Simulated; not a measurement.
Task: All-electron atom: Pa+ in [Rn] 5f2 7s2. Calculated with a radial shooting solver on a logarithmic mesh with Libxc functionals: scalar-relativistic Kohn-Sham, BLYP, spin-polarised, spherical densities, finite nucleus; open shells are filled with parallel spins first (spin-orbit coupling, left out, can overturn this in heavy ions); Fermi nuclear charge, rms radius 5.6995 fm. Some entries of the table are withheld. Estimate them.

orbital  occ.  eigenvalue (eV)  <r^2> (bohr^2)
1s down     1        -112904.9       0.0002701
1s up       1        -112904.9       0.0002701
2s up       1        -21030.58        0.004041
2s down     1        -21030.58        0.004041
2p up       3        -17550.80        0.003591
2p down     3        -17550.79        0.003591
3s up       1        -5294.592         0.02588
3s down     1        -5294.439         0.02588
3p up       3        -4325.282         0.02762
3p down     3        -4325.124         0.02762
3d up       5        -3466.889         0.02299
3d down     5        -3466.767         0.02298
4s up       1        -1343.751          0.1199
4s down     1        -1343.646          0.1199
4p up       3        -1026.781          0.1396
4p down     3        -1026.694          0.1396
4d up       5        -701.9491          0.1527
4d down     5        -701.8553          0.1527
4f up       7        -355.8473          0.1539
4f down     7        -355.6983          0.1539
5s up       1        -301.4003          0.5204
5s down     1        -300.8734          0.5195
5p up       3        -204.1525          0.6626
5p down     3        -203.4352          0.6610
5d up       5        -100.4649          0.9359
5d down     5         -99.5279          0.9332
6s up       1         -53.1480           2.529
6s down     1         -52.0752           2.544
6p up       3         -29.7096           3.829
6p down     3         -28.8544           3.884
7s up       1          -9.7079             (1)
5f up       2              (2)           2.967
7s down     1          -9.5285             (3)
5f down     0              (4)           3.125
6d up       0              (5)           9.852
6d down     0              (6)           10.32
7p up       0          -5.6432           27.47
7p down     0          -5.5568           28.04

Result: 
(1) 7s up <r^2> (bohr^2): 15.67
(2) 5f up eigenvalue (eV): -9.7001
(3) 7s down <r^2> (bohr^2): 16.01
(4) 5f down eigenvalue (eV): -8.7149
(5) 6d up eigenvalue (eV): -8.6508
(6) 6d down eigenvalue (eV): -8.2735

Time and hardware: the run behind this needed 0.29 s of wall time on one thread (processor not recorded).
